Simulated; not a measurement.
All-electron atom: Es XI in [Rn] 6d1 7s2 (not the ground configuration).

Calculated with a radial shooting solver on a logarithmic mesh with Libxc functionals: scalar-relativistic Kohn-Sham, PBE, spin-polarised, spherical densities, finite nucleus; open shells are filled with parallel spins first (spin-orbit coupling, left out, can overturn this in heavy ions); Fermi nuclear charge, rms radius 5.85 fm (estimated from 0.836 A^(1/3) + 0.57 fm).

Energy parts (hartree):
part                       energy
total                 -33759.9709
kinetic                41038.4667
electron-nucleus      -85990.9775
Hartree                11722.7510
exchange-correlation    -530.2111

Orbitals (lengths in bohr, moments of r in powers of bohr):
orbital	occ.	eigenvalue (hartree)	<r^4>	<r^2>
1s up	1	-5115.658	1.312e-07	0.0002114
1s down	1	-5115.658	1.312e-07	0.0002114
2s up	1	-991.1232	0.00001729	0.003126
2s down	1	-991.1206	0.00001729	0.003126
2p up	3	-802.0400	0.00001708	0.002917
2p down	3	-802.0378	0.00001708	0.002917
3s up	1	-262.2266	0.0006076	0.02005
3s down	1	-262.2255	0.0006076	0.02005
3p up	3	-210.6059	0.0007700	0.02219
3p down	3	-210.6047	0.0007700	0.02219
3d up	5	-170.7286	0.0006013	0.01861
3d down	5	-170.7267	0.0006013	0.01861
4s up	1	-75.55100	0.01179	0.09092
4s down	1	-75.54885	0.01179	0.09092
4p up	3	-58.71335	0.01701	0.1083
4p down	3	-58.71134	0.01701	0.1083
4d up	5	-43.51710	0.02085	0.1170
4d down	5	-43.51466	0.02085	0.1170
4f up	7	-28.09007	0.02115	0.1107
4f down	7	-28.08757	0.02115	0.1107
5s up	1	-23.31169	0.1838	0.3646
5s down	1	-23.30559	0.1838	0.3647
5p up	3	-17.79837	0.2956	0.4598
5p down	3	-17.79296	0.2955	0.4598
5d up	5	-12.41778	0.4961	0.5865
5d down	5	-12.41239	0.4950	0.5861
6s up	1	-8.53493	2.540	1.369
6s down	1	-8.51299	2.523	1.364
6p up	3	-6.75050	4.395	1.798
6p down	3	-6.71883	4.378	1.793
6d up	1	-4.94498	8.787	2.527
6d down	0	-4.90861	8.836	2.531
7s up	1	-4.13924	25.68	4.405
7s down	1	-4.11632	25.97	4.431
7p up	0	-3.46069	43.04	5.706
7p down	0	-3.44460	43.53	5.740
7d up	0	-2.72838	82.93	7.910
7d down	0	-2.71695	84.01	7.961

The highest occupied level is 7s down at -112.01 eV. The configuration is held as typed, so some empty levels lie below it. The density falls to 0.001 e/bohr^3 at r = 3.28 bohr. The electron density at the nucleus is 1.256e+07 e/bohr^3 (large components only). Summed over all electrons, <r^2> = 38.15 bohr^2, which gives a Langevin (diamagnetic) susceptibility term of -30.2 x 10^-6 cm^3/mol.

The calculation behind this took 0.33 s on one thread (processor not recorded).
